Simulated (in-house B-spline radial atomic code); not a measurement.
Orbital energies and mean radii along the 109-electron series, configuration [Rn] 5f14 6d7 7s2. The effective charge is n√(-2ε), a non-relativistic measure. Computed with an all-electron radial atomic-structure program (B-spline basis): non-relativistic Hartree-Fock, average of the configuration, point nuclei.

For ions that NIST doesn't list, the configuration is carried over from the isoelectronic series.

This level leaves out relativity, spin-orbit splitting included, which matters for heavy ions.

```
 ion    Z  energy of 5p (Eh)  mean radius of 5p (bohr)  energy of 5f (Eh)  mean radius of 5f (bohr)  energy of 6s (Eh)  mean radius of 6s (bohr)  effective charge of 5p
  Mt  109            -15.321                   0.59342            -3.1124                   0.73694            -3.0623                    1.2542                  27.678
 Ds+  110            -16.388                    0.5842             -3.867                   0.71575            -3.6256                    1.2202                  28.626
Rg2+  111                  ?                         ?                  ?                         ?                  ?                         ?                       ?
Cn3+  112                  ?                         ?                  ?                         ?                  ?                         ?                       ?
Fl5+  114            -21.398                   0.54979            -7.6163                   0.64379            -6.4468                       1.1                  32.709
Mc6+  115            -22.801                   0.54176            -8.7027                   0.62838            -7.2618                    1.0736                  33.765
Lv7+  116            -24.259                   0.53394            -9.8428                   0.61381            -8.1152                    1.0487                  34.827
Ts8+  117            -25.769                   0.52632            -11.035                   0.60001            -9.0055                    1.0249                  35.895
Og9+  118            -27.329                   0.51891            -12.277                   0.58691            -9.9317                    1.0023                  36.966
```

(1) Fill in the row of Rg2+.

(2) Fill in the row of Cn3+.

(3) How does the screening of 5p change?

## Answers

(1) energy of 5p (Eh): -17.54; mean radius of 5p (bohr): 0.57524; energy of 5f (Eh): -4.7053; mean radius of 5f (bohr): 0.69598; energy of 6s (Eh): -4.2561; mean radius of 6s (bohr): 1.1878; effective charge of 5p: 29.615.

(2) energy of 5p (Eh): -18.764; mean radius of 5p (bohr): 0.56653; energy of 5f (Eh): -5.6139; mean radius of 5f (bohr): 0.67749; energy of 6s (Eh): -4.9405; mean radius of 6s (bohr): 1.157; effective charge of 5p: 30.63.

(3) Z less the effective charge goes from 81.32 at Z = 109 to 81.03 at Z = 118.

Run times: 9 timed runs behind this needed 0.11 to 0.18 s of wall time each (median 0.13 s), on one thread (processor not recorded).
